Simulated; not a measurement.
The same hydrogenolysis along the group F, Cl, Br, I.

Calculated with an electronic-structure code (gas phase, PBE0-D4/def2-TZVP geometries, no zero-point term in ΔE). CBS: MP2 limit from def2 TZ/QZ plus the TZ coupled-cluster correction, frozen cores. This one scheme is used for every species. DFT in def2-TZVPP. def2 core potentials past Kr. For Br, I, Sn outer-core shells are correlated without core-valence functions, which leaves a few kJ/mol of doubt a bond. Scalar relativity is left out up to krypton.

| reaction | MP2/CBS(def2) (kcal/mol) | PBE-D4 (kcal/mol) | RPA@PBE/def2-TZVPP (kcal/mol) |
| --- | --- | --- | --- |
| `[CH3][Sn]([CH3])([CH3])[F]` + H₂ → `[CH3][SnH]([CH3])[CH3]` + H–F | 15.1 | 15.2 | 12.8 |
| `[CH3][Sn]([CH3])([CH3])[Cl]` + H₂ → `[CH3][SnH]([CH3])[CH3]` + HCl | 26.3 | 23.1 | 20.2 |
| `[CH3][Sn]([CH3])([CH3])[Br]` + H₂ → `[CH3][SnH]([CH3])[CH3]` + HBr | 30.8 | 26.1 | 23.2 |
| `[CH3][Sn]([CH3])([CH3])[I]` + H₂ → `[CH3][SnH]([CH3])[CH3]` + HI | 34.1 | 27.6 | 23.7 |

Give the CCSD(T)/CBS values in the same order. (Best estimate.)

The program gave: 14.4, 23.8, 27.8, 29.7 kcal/mol.

Largest T1 diagnostic: 0.011, for `[CH3][Sn]([CH3])([CH3])[F]`.

Wall-clock times of runs on species here: PBE0-D4/def2-TZVP vibrational analysis (10 runs), 0.15 s to 4.2 min each. They ran on 2 to 4 threads of AMD EPYC 7R13 or Arm Neoverse V2 (where recorded), plus one NVIDIA H100 GPU for 3 of the runs. Some shared hosts and GPUs; development build.
